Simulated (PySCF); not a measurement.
Substituent chemical shifts

Parent skeleton `[CH:1]1=[CH:2][SiH2:3][SiH2:4][CH2:5]1`; one hydrogen on atom 5 is replaced by X. Hydrogens on one atom are averaged.

- shieldings: GIAO PBE0/pcSseg-1
- GFN2-xTB geometry
- run in PySCF 2.14.0 with density-fitted response routines
- gas phase, one computed conformer, equivalent nuclei averaged, non-relativistic

Scale: $^{13}$C (σ = 186.93 ppm) and $^{29}$Si (σ = 349.16 ppm) and $^{1}$H (σ = 31.72 ppm) against TMS (reference shieldings calculated alike).

Parent (X = H): C1 161.3, C2 132.6, Si3 -72.7, Si4 -80.0, C5 21.6, H(C1) 7.20, H(C2) 6.37, H(Si3) 4.32, H(Si4) 3.82 ppm. Effects are Δδ = δ(X) − δ(H), positive for deshielding.

(1) Give Δδ (ppm) for X = OC2H5, CH2CF3, tBu, iPr, OCOCH3, 2-furyl, CONMe2, cBu, CH2F.

(2) Which position responds most, and to which substituents?

## Answers

(1) 
```csv
X,SMILES,C1,C2,Si3,Si4,C5,H(C1),H(C2),H(Si3),H(Si4)
OC2H5,CCO[C@H]1C=C[SiH2][SiH2]1,+5.5,-2.3,+0.4,+8.0,+63.9,+0.12,-0.08,+0.06,+0.18
CH2CF3,FC(F)(F)C[C@H]1C=C[SiH2][SiH2]1,+3.4,+1.8,+2.4,+19.5,+10.5,-0.38,+0.07,+0.04,+0.14
tBu,CC(C)(C)[C@H]1C=C[SiH2][SiH2]1,+4.0,+1.6,-2.3,+2.6,+30.8,+0.09,+0.11,-0.05,+0.10
iPr,CC(C)[C@@H]1C=C[SiH2][SiH2]1,+0.8,+3.5,-4.3,+16.3,+22.9,+0.01,+0.14,-0.05,+0.03
OCOCH3,CC(=O)O[C@H]1C=C[SiH2][SiH2]1,-3.3,+4.3,-11.0,+13.4,+55.5,+0.16,+0.27,-0.35,+0.83
2-furyl,C1=C[C@H](c2ccco2)[SiH2][SiH2]1,-0.2,+0.8,+2.5,+18.4,+16.6,-0.07,+0.05,+0.17,+0.14
CONMe2,CN(C)C(=O)[C@H]1C=C[SiH2][SiH2]1,-8.5,+7.0,+7.2,+22.6,+22.3,-0.08,+0.35,+0.19,+0.16
cBu,C1=C[C@H](C2CCC2)[SiH2][SiH2]1,+3.1,-1.4,+1.1,+3.3,+28.4,-0.17,-0.13,+0.00,-0.15
CH2F,FC[C@@H]1C=C[SiH2][SiH2]1,+2.0,+3.4,+3.1,+4.5,+20.2,-0.12,+0.12,+0.05,+0.10
```

(2) C5: from +10.5 ppm with CH2CF3 to +63.9 ppm with OC2H5.

Time and hardware: 10 timed runs behind this (PBE0/pcSseg-1 NMR shielding; inputs of 13 to 25 atoms) needed 23 to 80 s of wall time each (median 60 s), on one thread of Arm Neoverse V1 or Arm Neoverse V2. The hosts were shared, so the times are rough.
